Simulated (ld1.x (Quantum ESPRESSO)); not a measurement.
## Scattering properties, PAW potential for Ir

ld1.x (Quantum ESPRESSO) 7.5 input, shortened:

```
&input
   title='Ir', zed=77., rel=1, dft='PZ', iswitch=3,
   config='[Xe] 4f14 5d7 6s2 6p0'
 /
 &inputp
   pseudotype=3, lpaw=.true., tm=.true., lloc=-2, rcloc=1.40,
   nlcc=.true., new_core_ps=.true.,
   which_augfun='GAUSS', rmatch_augfun=1.10
 /
6
6S  1  0   2.00   0.00  2.60  2.75  0.0
6S  1  0   0.00   2.90  2.60  2.75  0.0
5P  2  1   6.00   0.00  1.50  1.85  0.0
6P  3  1   0.00   0.00  1.50  1.85  0.0
5D  3  2   7.00   0.00  1.90  2.45  0.0
5D  3  2   0.00  -0.05  1.90  2.45  0.0
 &test
   configts(1)='5p6 5d7 6s2 6p0'
 /
```

The phase is arctan(r·u′/u) with u = r·R(r), unwrapped; energies in Ry, scanned from -6 to 5 Ry. A pole is an energy at which the radial function vanishes at the test radius. The pseudo phase is shifted by a multiple of π to meet the all-electron one at the reference energy, and phase errors are pseudo minus all-electron; the curves can meet again beyond the range given. Levels narrower than the energy grid can be missing from the lists of poles.

For each channel, where are the poles, and over which energies does the pseudopotential scatter like the atom?

```tsv
channel	radius (bohr)	reference energy (Ry)	poles, all-electron	poles, pseudo	unbroken range about the reference energy with phases within 0.05 rad	phase error 1 Ry above the reference energy (rad)
s	3.00	-0.48	0.67	-5.57, 0.67	above -5.5	-0.000
p	3.00	-0.10	-4.02, 1.98	-4.02, 2.00	below 4.3	+0.001
d	3.00	-0.54	-0.34, 4.28	-0.34, 0.95	below 0.8	-0.002
```

Note: ghost state, extra bound levels that the all-electron valence spectrum of the same l lacks: s at -75.8 eV (p not tested). A true bound ghost makes a file unfit for plane-wave use. Its overlap operator is not positive definite in a basis up to 400 Ry (lowest eigenvalue p -0.01), so the file is unfit for use: the generalised eigenproblem breaks down once the basis is large enough, and its test numbers describe a broken file.

Phases in the d channel:

```tsv
E (Ry)	all-electron	pseudo
-6.00	1.435	1.435
-5.74	1.432	1.431
-5.48	1.428	1.428
-5.22	1.425	1.425
-4.96	1.421	1.421
-4.70	1.417	1.417
-4.44	1.412	1.412
-4.18	1.407	1.407
-3.92	1.402	1.401
-3.66	1.395	1.395
-3.40	1.389	1.388
-3.14	1.381	1.381
-2.88	1.372	1.371
-2.62	1.361	1.361
-2.36	1.348	1.348
-2.10	1.333	1.332
-1.84	1.312	1.312
-1.58	1.283	1.283
-1.32	1.238	1.238
-1.06	1.150	1.149
-0.80	0.835	0.835
-0.54	-1.147	-1.147
-0.28	-1.617	-1.617
-0.02	-1.737	-1.737
0.24	-1.813	-1.813
0.50	-1.885	-1.888
0.76	-1.972	-2.004
1.02	-2.102	-5.070
1.28	-2.327	-5.313
1.54	-2.770	-5.620
1.80	-3.473	-6.167
2.06	-4.008	-6.813
2.32	-4.278	-7.219
2.58	-4.422	-7.432
2.84	-4.511	-7.555
3.10	-4.570	-7.633
3.36	-4.614	-7.687
3.62	-4.648	-7.727
3.88	-4.676	-7.758
4.14	-4.701	-7.784
4.40	-4.723	-7.804
4.66	-4.743	-7.822
4.92	-4.763	-7.838
```

Timing: the calculation behind this needed 5.6 s (wall time) on one thread (processor not recorded).
